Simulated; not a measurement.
Rf II, configuration [Rn] 5f14 6d1 7s2.

All-electron calculation, Dirac Kohn-Sham, BLYP, spin-unpolarised, spherical densities, point nucleus; open shells fill j = l - 1/2 first. Program: a radial shooting solver on a logarithmic mesh with Libxc functionals.

Energy parts (eV):
| part | energy |
|---|---|
| total | -1055267.69 |
| kinetic | 1416291.96 |
| electron-nucleus | -2839377.38 |
| Hartree | 384369.38 |
| exchange-correlation | -16551.64 |

Orbitals (lengths in bohr, moments of r in powers of bohr; r(90%) holds 90 % of the orbital's charge):
orbital  occ.  eigenvalue (eV)      <r>   <1/r>      <r^2>  r(90%)
1s1/2       2        -157804.9  0.01119   158.3  0.0001798  0.0211
2s1/2       2        -30964.61  0.04608   41.25   0.002595  0.0738
2p1/2       2        -29942.29  0.03659   40.98   0.001733  0.0632
2p3/2       4        -22730.18  0.04863   26.31   0.002888  0.0792
3s1/2       2        -8113.567   0.1211   14.67    0.01696   0.180
3p1/2       2        -7655.162   0.1129   14.52    0.01505   0.172
3p3/2       4        -5940.460   0.1344   10.61    0.02106   0.202
3d3/2       4        -5263.566   0.1151   10.51    0.01555   0.179
3d5/2       6        -4946.126   0.1211   9.847    0.01710   0.187
4s1/2       2        -2215.947   0.2607   6.268    0.07693   0.374
4p1/2       2        -2003.528   0.2574   6.136    0.07566   0.374
4p3/2       4        -1529.892   0.2977   4.801     0.1007   0.429
4d3/2       4        -1208.436   0.2904   4.631    0.09714   0.429
4d5/2       6        -1126.786   0.3016   4.396     0.1046   0.444
4f5/2       6        -703.2573   0.2827   4.168    0.09261   0.433
4f7/2       8        -680.0580   0.2880   4.079    0.09597   0.440
5s1/2       2        -530.7193   0.5248   2.861     0.3083   0.740
5p1/2       2        -441.4408   0.5387   2.740     0.3263   0.765
5p3/2       4        -314.3709   0.6223   2.223     0.4350   0.884
5d3/2       4        -187.2543   0.6731   2.006     0.5147   0.976
5d5/2       6        -168.7702   0.7008   1.909     0.5578    1.02
5f5/2       6         -26.5710   0.9292   1.427      1.040    1.46
5f7/2       8         -23.5881   0.9594   1.383      1.113    1.51
6s1/2       2         -84.9557    1.141   1.196      1.456    1.62
6p1/2       2         -57.3722    1.259   1.069      1.784    1.81
6p3/2       4         -36.8268    1.535  0.8430      2.657    2.23
6d3/2       1          -9.8141    2.372  0.5416      6.630    3.69
6d5/2       0          -8.7280    2.553  0.5010      7.691    3.99
7s1/2       2         -12.3469    3.039  0.4149      10.37    4.40

The highest occupied level is 6d3/2 at -9.814 eV. For comparison, the ionisation energy in NIST's Atomic Spectra Database is 14.35 eV (theoretical). In exact Kohn-Sham theory the highest level is minus the ionisation energy, but local and semilocal functionals leave it too shallow, through self-interaction and a potential that decays too fast; potentials with the right tail come closer. The density falls to 0.001 e/bohr^3 at r = 4.56 bohr.

Beside tabulated values, note that spin-unpolarised runs miss the spin-polarisation part of the exchange energy of open shells.

Run time: the run behind this took 0.26 s on one thread (processor not recorded).
